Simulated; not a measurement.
Reactions of C3H5NS, SMILES `CC(=N)C=S`.

Computed with an electronic-structure code on PBE0-D4/def2-TZVP structures; ΔE is electronic, products minus reactants. CBS: MP2 limit from def2 TZ/QZ plus the TZ coupled-cluster correction, frozen cores. This one scheme is used for every species, atoms too. For atomizations the MP2-based limit and the directly extrapolated one differ by several kJ/mol either way, and by 10 to 25 for some Ge, Se and Sn compounds, so smaller differences from it don't rank the levels. DFT in def2-TZVPP. No spin–orbit coupling; open shells (•) take unrestricted orbitals. Spin–orbit coupling would lower the free atoms: a little for C, S. Bonds to Ga are less sure, by a few kJ/mol each and by 10 to 20 or more in all where they break to atoms, as the def2 sets lack core-valence functions. Scalar relativity is left out up to krypton. Each species was taken in one conformer, which may not be the lowest.

| reaction | ωB97M-V (eV) | HF/CBS(def2) (eV) | PBE-D4 (eV) |
| --- | --- | --- | --- |
| `CC(=N)C=S` + `N=C=S` → `CN=C=S` + `N=CC=S` | 0.44 | 0.28 | 0.42 |
| `CC(=N)C=S` → `CC1(S)C=N1` | 1.05 | 1.18 | 1.06 |
| `CC(=N)C=S` + HCl → `CC(=N)Cl` + `C=S` | 0.22 | 0.16 | 0.21 |
| `CC(=N)C=S` → `CC1=NCS1` | -0.12 | 0.00 | -0.18 |
| `CC(=N)C=S` + `[OH][GaH2]` → `[OH][GaH][CH]=S` + `CC=N` | 0.04 | -0.09 | 0.11 |
| `CC(=N)C=S` + H–F → `CC(=N)F` + `C=S` | 0.18 | -0.06 | 0.27 |
| `CC(=N)C=S` → 3 C• + 5 H• + N• + S• | 41.43 | 28.58 | 42.80 |
| `CC(=N)C=S` → `[CH2]` (triplet) + `N=CC=S` | 4.80 | 3.23 | 4.84 |
| `CC(=N)C=S` + HCl → `N=C(Cl)C=S` + CH₄ | 0.19 | 0.30 | 0.09 |
| `CC(=N)C=S` + H₂ → `N=CC=S` + CH₄ | -0.46 | -0.65 | -0.42 |

**Question.** Give the CCSD(T)/CBS values in the same order. (An estimate is asked.)

**Answer.** The calculation gave: 0.43, 1.11, 0.27, -0.06, -0.01, 0.36, 41.16, 4.77, 0.23, -0.45 eV.

Largest T1 diagnostic: 0.019, for `N=C=S`.

Wall times of runs on species here (2 to 10 atoms): PBE-D4/def2-TZVPP single point (18 runs), 0.1 to 3.4 s each on 2 to 4 threads; B97M-V/def2-TZVPP single point (17 runs), 0.15 to 11 s each on 2 to 4 threads; CCSD(T)/def2-TZVPP single point (18 runs), 0.1 s to 1.7 min each on 2 to 4 threads, plus one NVIDIA H100 GPU for one of the runs; PBE0-D4/def2-TZVP vibrational analysis (17 runs), 0.15 s to 3.2 min each on 2 to 4 threads. They ran on various AMD EPYC, Arm Neoverse and Intel Xeon processors (where recorded). Some hosts and some GPUs were shared, and the program was a development build.
